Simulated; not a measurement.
`CBNC[SiH3]` + `C[SiH2]C` → `CBC[SiH2]C` + `NC[SiH3]`  (formal exchange of groups at a B–N bond)

Isolated molecules relaxed with PBE0-D4/def2-TZVP; ΔE leaves out vibrations. CBS: MP2 limit from def2 TZ/QZ plus the TZ coupled-cluster correction, frozen cores. DFT in def2-TZVPP. B3LYP here is the variant with VWN-RPA as its local correlation; programs differ in this. Each species was taken in one conformer, which may not be the lowest.

```tsv
level	ΔE (kJ/mol)
B3LYP-D4	132.5
CCSD(T)/def2-TZVPP	129.5
```

Question: What does CCSD(T)/CBS give? (An estimate is asked.)

Answer: Computed: +127.6 kJ/mol. The listed levels differ from it by 4.9, 1.9 kJ/mol.

Largest T1 diagnostic among the species: 0.012.

CCSD(T)/CBS has its own doubt, a few kJ/mol and more with outer-core shells, so smaller differences from it don't rank the levels.

Wall-clock times of runs on species here: CCSD(T)/def2-TZVPP single point (4 runs), 37 s to 11 min each. They ran on 2 to 4 threads of various AMD EPYC, Arm Neoverse and Intel Xeon processors (where recorded). Some shared hosts; development build.
